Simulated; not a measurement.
Gas-phase electronic energies from the program, PBE0-D4/def2-TZVP geometries. CBS: MP2 limit from def2 TZ/QZ plus the TZ coupled-cluster correction, frozen cores. This one scheme is used for every species. DFT in def2-TZVPP. B3LYP here is the variant with VWN-RPA as its local correlation; programs differ in this. Each species was taken in one conformer, which may not be the lowest.

Consider the ligand exchange at the Si–C bond: `C[SiH2]O[SiH2]O` + H–F → `O[SiH2]O[SiH2]F` + CH₄.

`C[SiH2]O[SiH2]O`:

```xyz
13

C     0.296   -1.619    1.045
Si    1.217   -0.682   -0.271
O     0.225    0.361   -1.066
Si   -1.115    1.267   -0.885
O    -1.069    2.183    0.476
H    -0.123   -0.937    1.789
H     0.970   -2.309    1.561
H    -0.521   -2.203    0.615
H     1.784   -1.610   -1.283
H     2.331    0.096    0.337
H    -2.301    0.398   -0.713
H    -1.214    2.119   -2.095
H    -0.479    2.938    0.491
```

H–F:

Cartesian coordinates in Å:
```
F -0.410 -0.108 0.179
H 0.410 0.108 -0.179
```

`O[SiH2]O[SiH2]F`:

Z-matrix (Å, degrees):
```
Si
O 1 1.636
O 1 1.635 2 111.3
H 1 1.482 2 106.5 3 -121.1
H 1 1.478 2 109.7 3 116.4
Si 2 1.618 1 148.5 3 -105.6
H 3 0.958 1 118.5 2 -72.4
F 6 1.593 2 109.0 1 -99.2
H 6 1.477 2 109.1 1 143.7
H 6 1.480 2 110.7 1 18.6
```

CH₄:

```xyz
5

C     0.000    0.000    0.000
H     0.048   -0.805    0.733
H    -1.039    0.182   -0.273
H     0.564   -0.284   -0.888
H     0.428    0.906    0.428
```

CCSD(T)/CBS gives -151.9 kJ/mol.

(1) Another level gave -165.1 kJ/mol. Which?
A. B3LYP-D4/def2-TZVPP
B. B3LYP/def2-TZVPP
C. PBE-D4/def2-TZVPP
D. PBE0/def2-TZVPP

Largest T1 diagnostic among the species: 0.012.

Results:

(1) B. B3LYP -165.1, PBE-D4 -142.3, B3LYP-D4 -156.4, PBE0 -149.0 kJ/mol.

The D4 term adds +8.6 kJ/mol with B3LYP and +4.9 kJ/mol with PBE0; it sums over pairs of atoms, weighted by their polarisabilities, and B3LYP, whose exchange is more repulsive, gets the larger term. In def2-TZVPP, CCSD(T) changes the Hartree–Fock value by +25.0 kJ/mol (the triples alone add +3.0 kJ/mol) and MP2 changes it by +24.9 kJ/mol.

CCSD(T)/CBS has its own doubt, a few kJ/mol and more with outer-core shells, so smaller differences from it don't rank the levels.

Wall-clock times of runs on species here (2 to 13 atoms): PBE-D4/def2-TZVPP single point (4 runs), 0.2 to 2.3 s each; PBE0-D4/def2-TZVPP single point (4 runs), 0.15 to 3 s each; B3LYP-D4/def2-TZVPP single point (4 runs), 0.25 to 4.5 s each; PBE0-D4/def2-TZVP vibrational analysis (3 runs), 1.2 s to 2 min each; PBE0-D4/def2-TZVP relaxation (4 runs), 0.76 to 53 s each; CCSD(T)/def2-TZVPP single point (4 runs), 0.25 s to 2.5 min each. They ran on 2 to 4 threads of AMD EPYC 9R45 or Arm Neoverse V1 (where recorded). Some hosts were shared with other jobs. The program was a development build.
